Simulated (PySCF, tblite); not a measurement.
Isomers of [C9H14P]+ (charge +1). Level: GFN2-xTB in tblite, geometry and Hessian alike; calculated harmonic values, unscaled, isolated species. The method is semi-empirical: single wavenumbers can be off by several per cent or more. Modes of hydrogen on phosphorus can be 10 to 20 % off. One conformer each.

Electronic energies: PBE0/pcSseg-1 single points on the GFN2-xTB geometries (PySCF, gas phase).

```json
{"SMILES": "C#C[P@H+](CC=C)C1CCC1", "electronic energy, lowest = 0 (kcal/mol)": "68.1"}
{"SMILES": "C#CC[P@+](C)(C#CC)CC", "electronic energy, lowest = 0 (kcal/mol)": "53.6"}
{"SMILES": "C=CC1=C(C=C)[P@H+](C)CC1", "electronic energy, lowest = 0 (kcal/mol)": "12.6"}
{"SMILES": "C/C=C\\[P+]1(C)C=CCC=C1", "electronic energy, lowest = 0 (kcal/mol)": "4.5"}
{"SMILES": "C=CC1=C(C)C(C)=C[P@@H+]1C", "electronic energy, lowest = 0 (kcal/mol)": "9.9"}
{"SMILES": "C1=CC[PH+](C2=CCCC2)C1", "electronic energy, lowest = 0 (kcal/mol)": "2.2"}
{"SMILES": "C1=C[P@@H+](C2=CCCC2)CC1", "electronic energy, lowest = 0 (kcal/mol)": "0.0"}
```

How do GFN2-xTB zero-point energies change the relative energies?

| SMILES | ZPE (kcal/mol) | of it from modes above 1550 cm⁻¹ | electronic (kcal/mol) | with ZPE, lowest = 0 (kcal/mol) | lowest mode (cm⁻¹) | rings |
| --- | --- | --- | --- | --- | --- | --- |
| C1=C[P@@H+](C2=CCCC2)CC1 | 126.4 | 64.0 | 0.0 | 0.0 | 41 | 2 |
| C1=CC[PH+](C2=CCCC2)C1 | 126.0 | 64.1 | 2.2 | 1.8 | 39 | 2 |
| C/C=C\[P+]1(C)C=CCC=C1 | 124.4 | 67.4 | 4.5 | 2.5 | 38 | 1 |
| C=CC1=C(C)C(C)=C[P@@H+]1C | 123.1 | 64.7 | 9.9 | 6.5 | 78 | 1 |
| C=CC1=C(C=C)[P@H+](C)CC1 | 123.5 | 64.6 | 12.6 | 9.6 | 58 | 1 |
| C#CC[P@+](C)(C#CC)CC | 121.7 | 67.0 | 53.6 | 48.9 | 12 | 0 |
| C#C[P@H+](CC=C)C1CCC1 | 123.7 | 65.5 | 68.1 | 65.3 | 36 | 1 |

The zero-point energies span 4.7 kcal/mol, from `C#CC[P@+](C)(C#CC)CC` to `C1=C[P@@H+](C2=CCCC2)CC1`. The order is unchanged.

And how do the electronic energies of GFN2-xTB itself compare?

`C1=C[P@@H+](C2=CCCC2)CC1` 0.0; `C1=CC[PH+](C2=CCCC2)C1` 1.0; `C/C=C\[P+]1(C)C=CCC=C1` 14.6; `C=CC1=C(C)C(C)=C[P@@H+]1C` 10.9; `C=CC1=C(C=C)[P@H+](C)CC1` 18.4; `C#CC[P@+](C)(C#CC)CC` 51.5; `C#C[P@H+](CC=C)C1CCC1` 58.0 kcal/mol, lowest = 0. Against the energies above, taken from the same isomer `C1=C[P@@H+](C2=CCCC2)CC1`, the largest difference is 10.1 kcal/mol.

What do entropy and thermal enthalpy add at 298.15 K and 1 bar (rigid rotor, harmonic oscillator, one conformer each)?

```csv
SMILES,point group,symmetry number,S (cal/(mol K)),H − H(0) (kcal/mol),ZPE + H − H(0) − TS (kcal/mol)
C1=C[P@@H+](C2=CCCC2)CC1,C1,1,103.9,7.27,102.7
C1=CC[PH+](C2=CCCC2)C1,C1,1,102.9,7.22,102.5
C=CC1=C(C)C(C)=C[P@@H+]1C,C1,1,108.2,8.45,99.3
C=CC1=C(C=C)[P@H+](C)CC1,C1,1,106.5,8.11,99.8
C#C[P@H+](CC=C)C1CCC1,C1,1,113.3,8.45,98.3
```

Not tabulated: `C/C=C\[P+]1(C)C=CCC=C1` (point group not settled); `C#CC[P@+](C)(C#CC)CC` (lowest mode only 12 cm⁻¹).

Wall times with 24 atoms in the input, where recorded: PBE0/pcSseg-1 NMR shielding in PySCF (7 runs), 52 s to 2.8 min each. They ran on one thread of Arm Neoverse V1 (where recorded). Each time covers all that its run computed. Some hosts were shared, so the times are rough.
